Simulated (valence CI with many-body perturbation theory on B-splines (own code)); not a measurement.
**Sensitivity of CI+MBPT for Md XXIX**

Calculated by valence CI with perturbative core correlation (CI+MBPT): five valence electrons over a frozen Dirac-Fock core [Xe] 4f14, radial functions for each j: 6 s, 6 p, 5 d, 5 f, 1 g, with the one-electron correlation potential Σ1 (screened to all orders), the two-electron term Σ2, the three-electron term Σ3, Breit, model QED; selected single and double excitations, second order for the rest, scaled by the run's own slope (own B-spline code, finite nucleus).

No measured spectrum was set against this ion. As an estimate, large intervals hold to a few tenths of a per cent, small ones and those within an open d or f shell to about a per cent. Only levels of the ground parity were solved; by the run's estimate the other parity begins above the list, which can be wrong where configurations are misplaced.

The reference run has the lowest level (5d3/2^4 5d5/2) J=5/2 and an ionisation energy of 829.254 eV. Its largest variational space holds 10000 state functions.

Levels are named by their leading jj configuration (3d3/2^4 stands for four electrons in 3d with j = 3/2), which in mixed levels can hold well under half, so a name can repeat and another be missing. Letters in brackets count levels of one name in rising energy.

Changed runs:
A. averaging of valence orbitals over low configurations on → off
B. core polarisation of operators on → off; lowest core n in screening and Σ2 4 → 3
C. size limit of the variational space 10000 → 1500
D. correlating orbitals by l 3 3 3 3 1 → 0 0 0 0 0 (bad on purpose)

Excitation energies of the reference run in cm⁻¹, and shifts in cm⁻¹:

```
                      Level  Reference       A       B         C       D
(5d3/2^3 5d5/2^2) J=5/2 [a]     130430    +5.7     +13       -12    -669
(5d3/2^3 5d5/2^2) J=7/2 [a]     155680     +19     +17       -33    +325
(5d3/2^3 5d5/2^2) J=3/2 [a]     158771     +17     +19      +4.4    +299
   (5d3/2^3 5d5/2^2) J=11/2     161972     +26     +19       +95    +408
    (5d3/2^3 5d5/2^2) J=9/2     170759     +23     +12       +24    +814
(5d3/2^3 5d5/2^2) J=5/2 [b]     177472    -5.0     -13       -25   +1129
    (5d3/2^3 5d5/2^2) J=1/2     184281     +18     +11       +69   +1243
(5d3/2^3 5d5/2^2) J=7/2 [b]     186782     +20    +4.7       -37   +1343
(5d3/2^3 5d5/2^2) J=3/2 [b]     222156    +8.5    +7.0      +1.4   +1966
(5d3/2^2 5d5/2^3) J=5/2 [a]     284502    -7.7    +6.8      -7.2    -529
(5d3/2^2 5d5/2^3) J=7/2 [a]     303037     +28     +31      -9.3    +183
   (5d3/2^2 5d5/2^3) J=11/2     307317     +35     +34       +48    +174
     Ionisation energy (eV)    829.254  +0.006  -0.008  -7.9e-05  -0.148
```

Timing: 5 timed runs behind this took 43 s to 2.1 min of wall time each (median 83 s), on one thread of Intel Xeon Platinum 8488C (Sapphire Rapids). The hosts were shared, so the times are rough.
